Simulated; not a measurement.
Results of a calculation; reference values are marked as such.
Question: Coulomb parameter of the 4d shell of neutral silver in the model configuration [Kr] 4d8 5s1 5p2, as a second difference U = [E(n + 0.5) + E(n - 0.5) - 2 E(n)] / (0.5)^2 with all orbitals relaxed. "Bare": the charge of the atom changes with n. "Screened": the 5p shell takes up the change at fixed total charge, which measures U(4d,4d) + U(5p,5p) - 2 U(4d,5p). Level of theory: scalar-relativistic Kohn-Sham, r2SCAN, spin-unpolarised, spherical densities, finite nucleus; meta-GGA in the generalised Kohn-Sham scheme; Fermi nuclear charge, rms radius 4.5454 fm (a radial shooting solver on a logarithmic mesh with Libxc functionals). Estimate both.

Answer: U(bare) = 11.053 eV, U(screened by 5p) = 3.738 eV, against the Slater integral F0(4d,4d) = 19.304 eV with frozen orbitals. The step up makes a negative ion, whose loosely bound charge lowers the bare value.

Time and hardware: 5 timed runs behind this took 0.08 to 0.1 s of wall time each (median 0.08 s), on one thread (processor not recorded).
